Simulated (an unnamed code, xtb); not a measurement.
Bond length: GFN2-xTB against PBE0 for 6 species with O–Si bonds (Å; each level at its own relaxed geometries; xtb for GFN2-xTB; the unnamed code for the rest; where no basis is named, def2-SVP; DFT functionals carry a dispersion term only where D3 is named).

```csv
species,quantity,GFN2-xTB
"Si(OAc)4, singlet",mean O–Si bond,1.629
"Si(Ph)(OMe)3, singlet",mean O–Si bond,1.629
"Si(OMe)4, singlet",mean O–Si bond,1.625
"disilicic acid, singlet",mean O–Si bond,1.622
"Si(Vi)(OMe)3, singlet",mean O–Si bond,1.629
"O4Si4, three-dimensional, 8 bonds (4 O with 2 neighbours, 4 Si with 2 neighbours) (D2d), singlet",mean O–Si bond,1.635
```

Q: In which direction, and by how much, should these GFN2-xTB values differ from PBE0?

A: Over these rows GFN2-xTB lies above PBE0 in 0 and below it in 6. Mean signed difference -0.028 Å (median -0.025), mean absolute 0.028 Å. Range: -0.044 (O4Si4, three-dimensional, 8 bonds (4 O with 2 neighbours, 4 Si with 2 neighbours) (D2d), singlet) to -0.018 (Si(OMe)4, singlet); nearest: Si(OMe)4, singlet.

```json
[
 {"species": "O4Si4, three-dimensional, 8 bonds (4 O with 2 neighbours, 4 Si with 2 neighbours) (D2d), singlet", "quantity": "mean O–Si bond", "GFN2-xTB": "1.635", "PBE": "1.699", "PBE0": "1.679", "GFN2-xTB − PBE0": "-0.044"},
 {"species": "Si(OAc)4, singlet", "quantity": "mean O–Si bond", "GFN2-xTB": "1.629", "PBE": "1.685", "PBE0": "1.664", "GFN2-xTB − PBE0": "-0.034"},
 {"species": "disilicic acid, singlet", "quantity": "mean O–Si bond", "GFN2-xTB": "1.622", "PBE": "1.665", "PBE0": "1.647", "GFN2-xTB − PBE0": "-0.025"},
 {"species": "Si(Ph)(OMe)3, singlet", "quantity": "mean O–Si bond", "GFN2-xTB": "1.629", "PBE": "1.670", "PBE0": "1.652", "GFN2-xTB − PBE0": "-0.024"},
 {"species": "Si(Vi)(OMe)3, singlet", "quantity": "mean O–Si bond", "GFN2-xTB": "1.629", "PBE": "1.670", "PBE0": "1.652", "GFN2-xTB − PBE0": "-0.024"},
 {"species": "Si(OMe)4, singlet", "quantity": "mean O–Si bond", "GFN2-xTB": "1.625", "PBE": "1.660", "PBE0": "1.643", "GFN2-xTB − PBE0": "-0.018"}
]
```

PBE0 is itself an approximate functional, so these are differences between two approximations. How the rows were picked: each rests on the lowest structure that PBE0 found for a species, here main-group singlets alone whose bonds of this kind lie within 0.06 Å of each other, and only if it has the bonds drawn (isomer and cluster sets apart). 10 such values of this class stand on points that pass the checks (modes over 15 cm⁻¹, clear bonding, no singlet with degenerate open orbitals and, where defined, T1 under 0.022 for singlets or 0.03 for open shells and <S²> within 0.1 of the pure value); species with a large T1 in CCSD(T) are not taken. For 6 of them GFN2-xTB reaches like points (same bonds, angles within 12°, torsions within 30°, angle sums at three-coordinate atoms within 8°) that pass too; the other 4 are left out, so the spread may be understated. All of them are shown. Differences are taken before rounding.

O4Si4, three-dimensional, 8 bonds (4 O with 2 neighbours, 4 Si with 2 neighbours) (D2d), singlet: The multiplicity was held at 1; other spin states were not compared, and one may lie lower.
